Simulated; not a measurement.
Program: an electronic-structure code. Geometries: PBE0-D4/def2-TZVP. ΔE: electronic, gas phase. CCSD(T)/CBS adds triple-zeta CCSD(T) − MP2 to the extrapolated MP2 energy (def2 sets, frozen cores). Functionals use def2-TZVPP. B3LYP here is the variant with VWN-RPA as its local correlation; programs differ in this. One conformer a species, not always the lowest.

`C#CC(C)[SiH3]` → `C#C[SiH2]CC`  (isomerisation)

`C#CC(C)[SiH3]`:

```xyz
13

C    -0.285   -2.528    0.219
C     0.105   -1.394    0.134
C     0.522   -0.011    0.036
C     0.488    0.514   -1.404
Si   -0.582    1.025    1.181
H    -0.620   -3.535    0.295
H     1.542    0.076    0.429
H     1.141   -0.079   -2.048
H     0.820    1.554   -1.443
H    -0.522    0.461   -1.814
H    -1.987    0.950    0.705
H    -0.493    0.524    2.575
H    -0.128    2.443    1.137
```

`C#C[SiH2]CC`:

Cartesian coordinates in Å:
```
C -2.220 -1.816 -0.491
C -1.399 -1.266 0.200
Si -0.147 -0.401 1.217
C 0.507 1.088 0.291
C 1.160 0.740 -1.043
H -2.947 -2.306 -1.097
H -0.784 0.000 2.499
H 0.949 -1.364 1.506
H 1.218 1.600 0.949
H -0.326 1.783 0.143
H 2.012 0.069 -0.908
H 0.453 0.240 -1.710
H 1.523 1.635 -1.555
```

Question: Is it downhill or uphill in electronic energy at CCSD(T)/CBS, and by how much? (Estimate.)

Answer: Computed: Downhill: ΔE = -58.3 kJ/mol.

Question: What do these levels give: PBE-D4, r2SCAN-D4, PBE0-D4, B3LYP-D4, ωB97X-V, PBE0, CCSD/def2-TZVPP, HF/def2-QZVPP, SCS-MP2/def2-QZVPP, HF/CBS(def2), MP2/CBS(def2), CCSD/CBS(def2)? (Best estimate.)

Answer: Computed: PBE-D4 -50.8, r2SCAN-D4 -56.4, PBE0-D4 -51.5, B3LYP-D4 -54.3, ωB97X-V -53.7, PBE0 -52.7, CCSD/def2-TZVPP -57.3, HF/def2-QZVPP -59.0, SCS-MP2/def2-QZVPP -58.0, HF/CBS(def2) -59.0, MP2/CBS(def2) -57.3, CCSD/CBS(def2) -58.7 kJ/mol.

Largest T1 diagnostic among the species: 0.011.

Wall-clock times of runs on species here (13 atoms): PBE-D4/def2-TZVPP single point (2 runs), 2.7 to 3.1 s each; B3LYP-D4/def2-TZVPP single point (2 runs), 5.5 to 6.5 s each; r2SCAN-D4/def2-TZVPP single point (2 runs), 5.5 to 6.5 s each; PBE0-D4/def2-TZVP relaxation (2 runs), 23 to 26 s each; MP2/def2-QZVPP single point (2 runs), 30 to 32 s each; PBE0-D4/def2-TZVP vibrational analysis, 3.6 min. They ran on 4 threads of Arm Neoverse V1 or Arm Neoverse V2. The hosts were shared, and the program was a development build.
